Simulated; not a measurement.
The numbers below are computed, except where a source is named.
The titanium ion Ti+, configuration [Ne] 3s2 3p4 3d4 4s1 (not the ground configuration).

Code: a radial shooting solver on a logarithmic mesh with Libxc functionals. Model: Dirac Kohn-Sham, exchange-only B88, spin-unpolarised, spherical densities, finite nucleus; open shells fill j = l - 1/2 first; Fermi nuclear charge, rms radius 3.5921 fm.

Energy parts (hartree):
| part | energy |
|---|---|
| total | -850.09658 |
| kinetic | 859.19780 |
| electron-nucleus | -2016.06718 |
| Hartree | 347.58123 |
| exchange | -40.80843 |

Orbitals (lengths in bohr, moments of r in powers of bohr):
orbital  occ.  eigenvalue (hartree)      <r>   <1/r>  small-component weight
1s1/2       2             -179.5604  0.06957   21.81                6.21e-03
2s1/2       2             -20.14536   0.3245   4.564                1.08e-03
2p1/2       2             -16.90789   0.2874   4.501                1.06e-03
2p3/2       4             -16.69424   0.2901   4.444                1.05e-03
3s1/2       2              -2.63048   0.9995   1.410                2.26e-04
3p1/2       2              -1.77137    1.067   1.289                1.96e-04
3p3/2       2              -1.74638    1.075   1.277                1.93e-04
3d3/2       4              -0.45729    1.427  0.9371                1.12e-04
3d5/2       0              -0.45529    1.431  0.9345                1.12e-04
4s1/2       1              -0.37258    3.141  0.4164                2.99e-05
4p1/2       0              -0.23298    3.911  0.3308                1.98e-05
4p3/2       0              -0.23123    3.935  0.3285                1.96e-05

The highest occupied level is 4s1/2 at -10.139 eV. The configuration is held as typed, so some empty levels lie below it. Summed over all electrons, <r^2> = 30.41 bohr^2, which gives a Langevin (diamagnetic) susceptibility term of -24.1 x 10^-6 cm^3/mol. The density falls to 0.001 e/bohr^3 at r = 4.20 bohr.

Time and hardware: the calculation behind this took 0.12 s (wall time) on one thread (processor not recorded).
